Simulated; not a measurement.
Reaction (redistribution): `[NH2][Al]([F])[Br]` + `C[S][Zn][Br]` → `[NH2][Al]([Br])[Br]` + `C[S][Zn][F]`

Gas-phase electronic energies from the program, PBE0-D4/def2-TZVP geometries. CCSD(T)/CBS adds triple-zeta CCSD(T) − MP2 to the extrapolated MP2 energy (def2 sets, frozen cores). DFT in def2-TZVPP. For Br outer-core shells are correlated without core-valence functions, which leaves a few kJ/mol of doubt a bond. Scalar relativity is left out up to krypton. Each species was taken in one conformer, which may not be the lowest.

`[NH2][Al]([F])[Br]`:

Cartesian coordinates in Å:
```
N 0.923 -0.315 0.284
Al -0.713 0.173 -0.084
F -1.921 -0.159 0.977
Br -1.201 1.250 -1.983
H 1.198 -0.801 1.122
H 1.713 -0.147 -0.315
```

`C[S][Zn][Br]`:

```xyz
7

C    -0.447    1.035    0.463
S    -0.544    0.288   -1.199
Zn    0.581   -1.533   -0.941
Br    1.745   -3.426   -0.688
H    -0.916    0.406    1.217
H     0.580    1.257    0.747
H    -0.999    1.973    0.402
```

`[NH2][Al]([Br])[Br]`:

Cartesian coordinates in Å:
```
N -0.196 -0.853 0.590
Al 0.128 0.559 -0.387
Br 0.009 2.600 0.530
Br 0.661 0.320 -2.550
H -0.440 -0.825 1.566
H -0.162 -1.800 0.249
```

`C[S][Zn][F]`:

```xyz
7

C     0.204    1.137   -0.060
S    -1.086    0.035   -0.729
Zn   -0.476   -1.880    0.008
F     0.006   -3.454    0.601
H     1.192    0.884   -0.442
H    -0.053    2.139   -0.405
H     0.212    1.138    1.028
```

Task: Is it downhill or uphill in electronic energy at CCSD(T)/CBS, and by how much? (Estimate.)

Result: The calculation gave: Uphill: ΔE = +23.7 kcal/mol.

Task: What do these levels give: BLYP-D4, PBE, revPBE, PBE0, LC-ωPBE, RPA@PBE/def2-TZVPP? (Estimate.)

Result: The calculation gave: BLYP-D4 22.0, PBE 21.6, revPBE 21.4, PBE0 23.4, LC-ωPBE 22.5, RPA@PBE/def2-TZVPP 22.2 kcal/mol.

Largest T1 diagnostic among the species: 0.015.

From BLYP to BHLYP (50 % exact exchange), in def2-TZVPP and without D4, ΔE moves by +3.1 kcal/mol. In def2-TZVPP, CCSD(T) changes the Hartree–Fock value by −3.8 kcal/mol (the triples alone add −0.6 kcal/mol) and MP2 changes it by −4.0 kcal/mol. Leaving LDA and LC-ωPBE aside and taking each functional with its dispersion term where it has one, the values, not all of them listed here, spread over 4.3 kcal/mol, from revPBE-D4 to BHLYP-D4.

Wall-clock times of runs on species here (6 to 7 atoms): BLYP-D4/def2-TZVPP single point (4 runs), 1.1 to 9 s each on 2 to 4 threads; LC-wPBE/def2-TZVPP single point (3 runs), 1.6 to 9.5 s each on 4 threads; PBE-D4/def2-TZVPP single point (4 runs), 1.4 to 11 s each on 2 to 4 threads; BHLYP-D4/def2-TZVPP single point (4 runs), 2.2 to 15 s each on 2 to 4 threads; PBE0-D4/def2-TZVP relaxation (4 runs), 19 s to 2 min each on 2 to 4 threads; CCSD(T)/def2-TZVPP single point (2 runs), 61 s to 3.3 min each on 2 to 4 threads. They ran on various AMD EPYC, Arm Neoverse and Intel Xeon processors (where recorded). Some hosts were shared with other jobs. The program was a development build.
